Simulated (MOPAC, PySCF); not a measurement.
[Zn(N(CH3)2)2], neutral singlet in the gas phase. 

Cartesian coordinates (Å):
```xyz
19

Zn     0.2774    -0.2005    -0.0591
N      0.4742    -0.5239     1.7156
C      1.7699    -0.6260     2.3570
C     -0.6154    -0.9926     2.5492
H      1.8048    -0.0392     3.3041
H      2.0436    -1.6749     2.6249
H      2.5679    -0.2349     1.7005
H     -0.5188    -2.0688     2.8304
H     -0.6745    -0.4209     3.5043
H     -1.5864    -0.8721     2.0359
N     -0.0182     0.1955    -1.8050
C      0.1440    -0.7748    -2.8693
C     -0.1480     1.5567    -2.2869
H     -0.7195    -0.7573    -3.5741
H      1.0583    -0.5987    -3.4856
H      0.2133    -1.7998    -2.4627
H      0.7455     1.9045    -2.8591
H     -1.0224     1.6672    -2.9693
H     -0.2968     2.2608    -1.4485
```
Charge 0, multiplicity 1.

All levels are single points at this geometry (TPSS-D3(BJ)/def2-SVP); Pople sets use spherical d functions. Orbital energies aren't observables, and empty levels follow the basis.

B3LYP-D3(BJ)/def2-TZVP in PySCF gives gap (eV) = 5.00.

Problem. Estimate the gap (eV) from each of these levels: TPSSh-D3(BJ)/def2-TZVP in PySCF; B3LYP/3-21G in PySCF; B3LYP/LANL2DZ in PySCF; BP86/6-31G* (LANL2DZ on Zn) in PySCF; M06-2X/6-31G* (LANL2DZ on Zn) in PySCF; SVWN5/6-31G* (LANL2DZ on Zn) in PySCF; HF/3-21G in PySCF; HF/6-31G* (LANL2DZ on Zn) in PySCF; HF/STO-3G in PySCF; AM1 in MOPAC; PM6 in MOPAC; PM7 in MOPAC.

Solution. 
| level | gap (eV) |
|---|---|
| TPSSh-D3(BJ)/def2-TZVP in PySCF | 4.47 |
| B3LYP/3-21G in PySCF | 5.02 |
| B3LYP/LANL2DZ in PySCF | 4.78 |
| BP86/6-31G* (LANL2DZ on Zn) in PySCF | 3.19 |
| M06-2X/6-31G* (LANL2DZ on Zn) in PySCF | 7.24 |
| SVWN5/6-31G* (LANL2DZ on Zn) in PySCF | 3.04 |
| HF/3-21G in PySCF | 10.99 |
| HF/6-31G* (LANL2DZ on Zn) in PySCF | 10.86 |
| HF/STO-3G in PySCF | 11.35 |
| AM1 in MOPAC | 9.46 |
| PM6 in MOPAC | 8.01 |
| PM7 in MOPAC | 9.13 |
